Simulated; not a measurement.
`CCC(C)Cl` + HI → `CC(Cl)I` + ethane at 298.15 K and 1 bar (substitution at a C–C bond).

Program: an electronic-structure code. Geometries: PBE0-D4/def2-TZVP. ΔE: electronic, gas phase. CCSD(T)/CBS is the MP2 limit (def2-TZVPP, def2-QZVPP) plus CCSD(T) − MP2 in def2-TZVPP, frozen cores. This one scheme is used for every species. def2 core potentials past Kr. For I outer-core shells are correlated without core-valence functions, which leaves a few kJ/mol of doubt a bond. Each species was taken in one conformer, which may not be the lowest.

```csv
species,CCSD(T)/CBS energy (Eh),H − E (kJ/mol),S (J/(mol·K))
`CCC(C)Cl`,-617.42376,343.3,332.5
HI,-298.03592,22.7,206.5
`CC(Cl)I`,-835.73159,164.3,323.2
`CC`,-79.71954,207.7,227.7
```

H − E and S are ideal-gas, rigid-rotor, harmonic terms from PBE0-D4/def2-TZVP, for one conformer and one mirror image of each species. 1 Eh = 2625.50 kJ/mol, R = 8.31446 J/(mol·K).

Question: By hand: ΔE, ΔH, ΔS and ΔG.

Answer: ΔE = (-835.73159) + (-79.71954) − (-617.42376) − (-298.03592) = 0.00855 Eh = 22.4 kJ/mol. Δ(H − E) = 164.3 + 207.7 − 343.3 − 22.7 = 6.0, so ΔH = 28.4 kJ/mol. ΔS = 323.2 + 227.7 − 332.5 − 206.5 = 11.9 J/(mol·K). ΔG = 28.4 − 298.15 × (11.9)/1000 = 24.9 kJ/mol.

Question: By hand: the equilibrium constant, and the temperature at which ΔG would vanish if ΔH and ΔS stayed fixed.

Answer: log₁₀ K = −ΔG/(RT ln 10) = -4.4. ΔG = 0 at ΔH/ΔS = 2387 K, though so small a ΔS makes that figure unsure.

The number of gas molecules stays the same, so ΔS is small and ΔH decides. A doubt of 5 kJ/mol in ΔE shifts log₁₀ K by 0.9 here. Other conformers and mirror images would add mixing entropy, several J/(mol·K) or more a flexible species. These are equilibria of isolated gas molecules and say nothing of rates. Largest T1 diagnostic: 0.009 (customary marks: 0.02 for closed shells, 0.045 for open ones).

Wall-clock times of runs on species here (2 to 14 atoms): PBE0-D4/def2-TZVPP single point (4 runs), 0.35 to 3.1 s each on 2 to 4 threads; MP2/def2-QZVPP single point (2 runs), 14 to 34 s each on 4 threads; CCSD(T)/def2-TZVPP single point (4 runs), 0.8 s to 4.3 min each on 2 to 4 threads; CCSD(T)/def2-QZVPP single point (2 runs), 2.6 s to 4.8 min each on 2 threads. The processor was Arm Neoverse V2 (where recorded). Some hosts were shared with other jobs. The program was a development build.
